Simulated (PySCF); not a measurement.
Species: C₇H₁₂O₂.
Cartesian coordinates in Å at the PBE0-D3(BJ)/def2-SVP level; atoms count from 1:
```xyz
21
C7H12O2 angstrom
C      1.9588   -0.7975    1.5184
C      1.5943    0.3792    0.6634
C      0.5745    0.4466   -0.2071
C      0.2719    1.6923   -0.9834
C     -0.3689   -0.7314   -0.4109
C     -0.7289   -0.9892   -1.8692
C     -1.6111   -0.4330    0.4031
O     -2.5634    0.1938    0.0164
O     -1.5266   -0.9113    1.6532
H      1.1328   -1.0821    2.1899
H      2.8368   -0.5774    2.1410
H      2.2033   -1.6877    0.9137
H      2.2182    1.2753    0.7644
H      0.4133    1.5415   -2.0663
H     -0.7782    1.9974   -0.8421
H      0.9222    2.5207   -0.6697
H      0.0944   -1.6276    0.0236
H      0.1812   -1.0953   -2.4775
H     -1.3350   -0.1681   -2.2756
H     -1.3164   -1.9141   -1.9662
H     -2.3285   -0.6169    2.1126
```

Computed, not measured: PySCF, PBE0-D3(BJ)/def2-SVP geometry optimisation, gas phase.

Take the most abundant isotopes and a rigid rotor. The values belong to one conformer with, in the numbering `[CH3:1]/[CH:2]=[C:3](/[CH3:4])[C@H:5]([CH3:6])[C:7](=[O:8])[OH:9]`, C2–C3–C5–C6 -138°, C3–C5–C7–O8 88°, C5–C7–O9–H 176°.

Problem. What are A, B and C (cm⁻¹)?

Solution. Ia = 264.85, Ib = 370.48, Ic = 472.38 u·Å²; 505379 MHz·u·Å²/I gives 1908, 1364 and 1070 MHz, that is A = 0.06365, B = 0.04550, C = 0.03569 cm⁻¹.

Problem. What kind of rotor is it?

Solution. An asymmetric top; Ray's κ = -0.298.

Problem. What does the inertial defect say?

Solution. Not planar: Δ = Ic − Ia − Ib = -162.95 u·Å². For a rigid frame Δ = −2 Σ m c², so Σ m c² = 81.48 u·Å² lies off the ab plane: 22.20 from hydrogen and 59.28 from heavier atoms. The atom farthest from that plane is 2.27 Å away.

Problem. Which lines would a microwave search look for?

Solution. The dipole components are |μa| = 1.05 D, |μb| = 0.86 D, |μc| = 0.50 D. Intensities carry the squares of the components, which stand as 1.00 : 0.67 : 0.23 (a : b : c). Some lines, for components of 0.1 D or more:

```tsv
type	branch	J(Ka,Kc)	MHz	lower level (cm⁻¹)
c	Q	1(1,1) ← 1(0,1)	544	0.081
a	Q	2(1,1) ← 2(1,2)	883	0.252
b	Q	2(1,1) ← 2(0,2)	1224	0.241
c	Q	3(2,2) ← 3(1,2)	1260	0.537
a	Q	3(1,2) ← 3(1,3)	1747	0.479
b	Q	3(1,2) ← 3(0,3)	1914	0.473
b	Q	3(2,2) ← 3(1,3)	3007	0.479
c	Q	3(3,1) ← 3(2,1)	3097	0.593
c	R	1(1,0) ← 0(0,0)	3272	0.000
b	Q	3(3,1) ← 3(2,2)	3506	0.579
b	R	2(0,2) ← 1(1,1)	4233	0.099
a	R	2(1,2) ← 1(1,1)	4574	0.099
a	R	2(0,2) ← 1(0,1)	4777	0.081
b	R	2(1,2) ← 1(0,1)	5118	0.081
c	R	2(1,1) ← 1(0,1)	6001	0.081
b	R	3(1,2) ← 2(2,1)	6042	0.336
b	R	3(0,3) ← 2(1,2)	6643	0.252
a	R	3(0,3) ← 2(0,2)	6984	0.241
b	R	2(2,0) ← 1(1,1)	7180	0.099
a	R	3(2,1) ← 2(2,0)	7620	0.339
a	R	3(1,2) ← 2(1,1)	7674	0.281
c	R	3(1,2) ← 2(0,2)	8898	0.241
b	R	3(2,2) ← 2(1,1)	8934	0.281
c	R	3(2,1) ← 2(1,1)	9343	0.281
c	R	3(3,0) ← 2(2,0)	10736	0.339
c	R	3(3,1) ← 2(2,1)	10808	0.336
b	R	3(3,0) ← 2(2,1)	10827	0.336
```

Problem. Estimate the classical rotational partition function at 10 K, 100 K and 500 K.

Solution. Point group C1, symmetry number σ = 1; q = (√π/σ)·√((kT/h)³/(ABC)), k/h = 20836.6 MHz/K: 3190 at 10 K, 101000 at 100 K, 1130000 at 500 K.

No frequency check. Constants of a rigid frame at the computed geometry: no zero-point averaging, no centrifugal distortion. A rigid rotor knows nothing of internal rotation, which can split or shift real lines.

The run took about 5 min of CPU time (one thread, shared machine). That covers the optimisation of the geometry.
